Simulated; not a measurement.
All-electron atom: the samarium ion Sm2+ in [Kr] 4d10 4f6 5s1 5p6 5d1 (not the ground configuration). All-electron calculation, Dirac Kohn-Sham, PW91, spin-unpolarised, spherical densities, point nucleus; open shells fill j = l - 1/2 first. Program: a radial shooting solver on a logarithmic mesh with Libxc functionals.

Radial electron density D(r) = 4 pi r^2 rho(r):

```
   r/bohr * D(r) (the largest magnitude, 108, reaches the edge; | marks zero)
0.0008098 |*
0.0009352 | *
 0.001089 | *
 0.001257 |  *
 0.001452 |  *
 0.001691 |   *
 0.001952 |    *
 0.002255 |      *
 0.002625 |        *
 0.003031 |          *
 0.003501 |            *
 0.004076 |               *
 0.004707 |                  *
 0.005436 |                     *
 0.006328 |                         *
 0.007308 |                             *
  0.00844 |                                *
 0.009826 |                                    *
  0.01135 |                                       *
  0.01311 |                                         *
  0.01526 |                                          *
  0.01762 |                                          *
  0.02035 |                                        *
  0.02369 |                                       *
  0.02736 |                                     *
   0.0316 |                                     *
  0.03678 |                                      *
  0.04248 |                                          *
  0.04906 |                                              *
  0.05711 |                                                   *
  0.06596 |                                                      *
  0.07617 |                                                      *
  0.08868 |                                                  *
   0.1024 |                                             *
   0.1183 |                                         *
   0.1377 |                                         *
    0.159 |                                            *
   0.1837 |                                               *
   0.2138 |                                               *
   0.2469 |                                        *
   0.2852 |                               *
    0.332 |                      *
   0.3834 |                  *
   0.4428 |                    *
   0.5154 |                      *
   0.5953 |                     *
   0.6875 |                  *
   0.8003 |            *
   0.9243 |        *
    1.067 |      *
    1.243 |    *
    1.435 |   *
    1.657 |  *
     1.93 | *
    2.228 |*
    2.574 |*
    2.996 *
     3.46 *
    3.996 *
    4.652 *
    5.372 *
    6.205 *
    7.223 *
    8.342 *
```

D(r) has 4 maxima, at r = 0.0159, 0.0703, 0.196, 0.545 bohr, and minima at 0.0306, 0.129, 0.390 bohr, inside which lie 2.01, 11.19, 29.21 electrons.

Timing: the run behind this took 0.17 s (wall time) on one thread (processor not recorded).
